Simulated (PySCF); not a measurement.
A mixed set of molecules.

All values: PBE0/def2-SVPD (PySCF) at PBE0-D3(BJ)/def2-SVP geometries, gas phase, one conformer each. Core orbitals are frozen in the response; Δα² is half the sum of the squared differences of the principal polarisabilities. Atoms past krypton carry effective core potentials. The calculation is non-relativistic apart from the core potentials, for selenium too.

(1) Rank by HOMO–LUMO gap, highest first.
A. `B[C@H](C)CC=C`
B. `[CH3][In]1([CH3])[O]C=CC=[O]->1`
C. `B/C=C(\C)CC`
D. `F[Se](F)(F)F`
E. `B[C@@H]1CC[C@H]1C`
F. `NB(P)Cl`

(2) Rank by mean static polarisability, highest first.
A. `F[Se](F)(F)F`
B. `B[C@@H]1CC[C@H]1C`
C. `NB(P)Cl`
D. `[CH3][In]1([CH3])[O]C=CC=[O]->1`
E. `B[C@H](C)CC=C`
F. `C(/B)=C(\CC)C`

(3) Rank by dipole moment, lowest first.
A. `[BH2:1][C@@H:2]1[CH2:3][CH2:4][C@H:5]1[CH3:6]` with H–B1–C2–C3 -32° and 151°, B1–C2–C3–C4 -148°, C2–C3–C4–C5 17°, C3–C4–C5–C6 -140°, B1–C2–C5–C4 149°
B. `[BH2:1]/[CH:2]=[C:3](\[CH3:4])[CH2:5][CH3:6]` with C2–C3–C5–C6 104°
C. `F[Se](F)(F)F` (selenium tetrafluoride)
D. `[NH2:1][B:2]([PH2:3])[Cl:4]` with N1–B2–P3–H -135° and -39°

Results:

(1) D (7.48 eV), F (7.10 eV), E (6.80 eV), A (6.08 eV), C (5.80 eV), B (5.20 eV).

(2) D (15.31 Å³), F (12.05 Å³), E (11.47 Å³), B (10.96 Å³), C (9.61 Å³), A (4.91 Å³).

(3) A (0.76 D), C (1.87 D), B (2.47 D), D (2.80 D).

All values together:

```json
{"SMILES": "B[C@H](C)CC=C", "formula": "C5H11B", "μ (D)": "0.79", "HOMO (eV)": "-7.36", "LUMO (eV)": "-1.28", "α (Å³)": "11.47", "Δα (Å³)": "4.07", "electrons": "46", "α per electron (Å³)": "0.249", "ΔSCF removal energy (eV)": "–"}
{"SMILES": "NB(P)Cl", "formula": "BClH4NP", "μ (D)": "2.80", "HOMO (eV)": "-7.38", "LUMO (eV)": "-0.28", "α (Å³)": "9.61", "Δα (Å³)": "3.31", "electrons": "48", "α per electron (Å³)": "0.200", "ΔSCF removal energy (eV)": "9.51"}
{"SMILES": "[CH3][In]1([CH3])[O]C=CC=[O]->1", "formula": "C5H9InO2", "μ (D)": "0.66", "HOMO (eV)": "-6.84", "LUMO (eV)": "-1.64", "α (Å³)": "15.31", "Δα (Å³)": "1.83", "electrons": "104", "α per electron (Å³)": "0.147", "ΔSCF removal energy (eV)": "–"}
{"SMILES": "F[Se](F)(F)F", "formula": "SeF4", "μ (D)": "1.87", "HOMO (eV)": "-10.56", "LUMO (eV)": "-3.08", "α (Å³)": "4.91", "Δα (Å³)": "1.46", "electrons": "70", "α per electron (Å³)": "0.070", "ΔSCF removal energy (eV)": "13.06"}
{"SMILES": "B/C=C(\\C)CC", "formula": "C5H11B", "μ (D)": "2.47", "HOMO (eV)": "-7.59", "LUMO (eV)": "-1.80", "α (Å³)": "12.05", "Δα (Å³)": "6.13", "electrons": "46", "α per electron (Å³)": "0.262", "ΔSCF removal energy (eV)": "–"}
{"SMILES": "B[C@@H]1CC[C@H]1C", "formula": "C5H11B", "μ (D)": "0.76", "HOMO (eV)": "-8.08", "LUMO (eV)": "-1.28", "α (Å³)": "10.96", "Δα (Å³)": "2.59", "electrons": "46", "α per electron (Å³)": "0.238", "ΔSCF removal energy (eV)": "–"}
```

Conformers: `[BH2:1][C@H:2]([CH3:3])[CH2:4][CH:5]=[CH2:6]` with H–B1–C2–C3 -30° and 156°, B1–C2–C4–C5 -56°, C2–C4–C5–C6 123°; `[NH2:1][B:2]([PH2:3])[Cl:4]` with N1–B2–P3–H -135° and -39°; `[CH3][In]1([CH3])[O]C=CC=[O]->1`; `[BH2:1]/[CH:2]=[C:3](\[CH3:4])[CH2:5][CH3:6]` with C2–C3–C5–C6 104°; `[BH2:1][C@@H:2]1[CH2:3][CH2:4][C@H:5]1[CH3:6]` with H–B1–C2–C3 -32° and 151°, B1–C2–C3–C4 -148°, C2–C3–C4–C5 17°, C3–C4–C5–C6 -140°, B1–C2–C5–C4 149°.

A dash marks a removal energy that wasn't run or isn't settled.

**Question.** How closely does the mean polarisability follow the number of electrons in this set?

**Answer.** The correlation coefficient is 0.31; α per electron runs from 0.070 to 0.262 Å³.

Cost: 6 timed runs behind this (TDDFT PBE0/def2-SVPD; inputs of 5 to 17 atoms) needed 20 to 81 s of wall time each (median 42 s), on one thread of Arm Neoverse V2 or Intel Xeon Platinum 8375C (where recorded). Some hosts were shared with other jobs, which can slow a run.
